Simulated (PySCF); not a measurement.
A TDDFT job was run through a driver script with this input:

```
{"job": {"kind": "uv", "xc": "wB97X-D", "basis": "def2-SVPD", "nstates": 8, "ntriplets": 3}, "charge": 0, "multiplicity": 1}
Br     1.676964     1.215216     1.741093
C      1.311500     0.614898    -0.106492
C      0.077381     1.323174    -0.640991
C     -1.189788     0.858554     0.070443
C     -1.336335    -0.656825    -0.030999
C     -0.116308    -1.346475     0.572515
C      1.158442    -0.897146    -0.135255
H      2.201944     0.921659    -0.661031
H      0.191977     2.404450    -0.536098
H      0.001263     1.096596    -1.708876
H     -1.142516     1.149151     1.122235
H     -2.056841     1.352374    -0.372205
H     -2.238736    -0.977569     0.492209
H     -1.437105    -0.944662    -1.080752
H     -0.047653    -1.099158     1.634179
H     -0.215615    -2.430417     0.489558
H      2.029685    -1.370793     0.323149
H      1.122980    -1.206709    -1.184338
```

Theory: PySCF, TDDFT wB97X-D/def2-SVPD, vertical, gas phase, core orbitals frozen in the response. Job line and output are in the format of a driver script around the code.

What does the script print for it, SCF cycles aside?

```
converged SCF energy = -2808.9549527779

Static polarisability (au): isotropic 88.645, principal 81.832 85.101 99.002

Singlet excitations
state   eV       nm        f      main configurations
  1   6.1247    202.4   0.00139   H->L 0.89
  2   6.2371    198.8   0.00129   H-1->L 0.90
  3   7.7200    160.6   0.07410   H->L+1 0.59, H->L+3 0.17, H->L+2 0.14
  4   7.8281    158.4   0.07872   H-1->L+1 0.57, H-1->L+3 0.19, H-1->L+2 0.14
  5   8.1057    153.0   0.00211   H-3->L 0.83
  6   8.1367    152.4   0.00444   H-2->L 0.82
  7   8.2520    150.2   0.03254   H->L+2 0.68, H->L+1 0.17
  8   8.3830    147.9   0.00519   H-1->L+2 0.67, H-1->L+1 0.18

Triplet excitations (Tamm-Dancoff, eV): 5.5540 5.6213 7.1112
```

Geometry: GFN2-xTB, one conformer, isolated molecule. Relativistic effects, spin–orbit coupling among them, are left out although an element past zinc is present.

H and L stand for HOMO and LUMO.

The run took 72 s wall on an Arm Neoverse V1 with one thread (shared host).

Note: wB97X-D ran without an empirical dispersion term, which enters the total energy and its gradient alone.
